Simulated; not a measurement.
Po, configuration [Xe] 4f13 5d10 6s2 6p5 (not the ground configuration).

Calculated with a radial shooting solver on a logarithmic mesh with Libxc functionals: scalar-relativistic Kohn-Sham, LDA (Slater exchange, Perdew-Wang correlation), spin-polarised, spherical densities, point nucleus; open shells are filled with parallel spins first (spin-orbit coupling, left out, can overturn this in heavy ions).

Energy parts (hartree):
total: -22174.4980
kinetic: 25250.2612
electron-nucleus: -55467.0619
Hartree: 8432.1749
exchange-correlation: -389.8722

Orbitals (lengths in bohr, moments of r in powers of bohr):
orbital	occ.	eigenvalue (hartree)	<1/r>	<r^4>	<r^2>	<r>
1s up	1	-3426.516	105.3	3.135e-07	0.0003355	0.01554
1s down	1	-3426.515	105.3	3.135e-07	0.0003355	0.01554
2s up	1	-619.1934	24.74	0.00004480	0.005076	0.06540
2s down	1	-619.1909	24.74	0.00004480	0.005076	0.06540
2p up	3	-528.3523	21.53	0.00003781	0.004361	0.05970
2p down	3	-528.3500	21.53	0.00003781	0.004361	0.05969
3s up	1	-151.0246	9.161	0.001601	0.03261	0.1688
3s down	1	-150.9898	9.162	0.001601	0.03260	0.1688
3p up	3	-125.1753	8.236	0.001807	0.03399	0.1712
3p down	3	-125.1396	8.237	0.001806	0.03398	0.1711
3d up	5	-99.60700	7.716	0.001387	0.02817	0.1552
3d down	5	-99.57877	7.717	0.001386	0.02816	0.1552
4s up	1	-35.71215	3.972	0.03401	0.1539	0.3693
4s down	1	-35.65862	3.971	0.03403	0.1539	0.3694
4p up	3	-27.21385	3.559	0.04573	0.1765	0.3943
4p down	3	-27.16299	3.558	0.04578	0.1766	0.3944
4d up	5	-17.64792	3.211	0.05969	0.1957	0.4121
4d down	5	-17.59872	3.210	0.05982	0.1959	0.4122
4f up	7	-7.16413	2.847	0.08390	0.2116	0.4225
4f down	6	-7.11281	2.845	0.08446	0.2121	0.4230
5s up	1	-6.72606	1.724	0.7228	0.7127	0.7980
5s down	1	-6.70801	1.722	0.7251	0.7138	0.7986
5p up	3	-4.24241	1.487	1.236	0.9193	0.9038
5p down	3	-4.22857	1.486	1.239	0.9206	0.9045
5d up	5	-1.46711	1.163	3.496	1.469	1.131
5d down	5	-1.45597	1.163	3.483	1.468	1.131
6s up	1	-0.71830	0.6562	28.97	4.371	1.969
6s down	1	-0.70010	0.6573	29.05	4.370	1.968
6p up	3	-0.25932	0.4844	105.1	7.963	2.634
6p down	2	-0.24119	0.4813	111.2	8.133	2.657

The highest occupied level is 6p down at -6.563 eV. Spin moment in Bohr magnetons: 2. The density falls to 0.001 e/bohr^3 at r = 4.67 bohr.

Timing: the calculation behind this took 0.48 s on one thread (processor not recorded).
